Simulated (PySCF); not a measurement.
# Finite-field polarisability of O⁻ (oxygen, charge -1)

[He] 2s2 2p5, 2P determinant. Computed with PySCF 2.14 in aug-cc-pwCVTZ (7s6p4d2f, 59 functions), with the non-relativistic Hamiltonian (point nucleus). Frozen: 1s2. Energy changes in a uniform field (μhartree):

```json
{"axis": "x", "F (au)": "0.0049", "HF": "-100.329", "MP2": "-117.931", "CCSD": "-115.513", "CCSD(T)": "-119.060"}
{"axis": "x", "F (au)": "0.0098", "HF": "-401.494", "MP2": "-472.047", "CCSD": "-462.380", "CCSD(T)": "-476.606"}
{"axis": "y", "F (au)": "0.0038", "HF": "-99.759", "MP2": "-120.431", "CCSD": "-119.183", "CCSD(T)": "-125.692"}
{"axis": "y", "F (au)": "0.0076", "HF": "-399.682", "MP2": "-481.890", "CCSD": "-477.308", "CCSD(T)": "-503.309"}
```

By symmetry the remaining axis equals y.

Q: Derive α along x at CCSD(T) from the two fields.

A: With ΔE = −αF²/2 − γF⁴/24, α = −(16 ΔE(F) − ΔE(2F))/(6F²) = 9.915 bohr³.

Q: And the mean polarisability at each level?

A: The components xx, yy, zz at CCSD(T) are 9.915, 17.40, 17.40, the third axis being equal by symmetry to one of the two computed. Means: HF 11.99, MP2 14.39, CCSD 14.21, CCSD(T) 14.91 bohr³.

The polarisability of an anion needs two sets of diffuse s and p functions; this basis lacks them, so these values show the method and not the converged property.
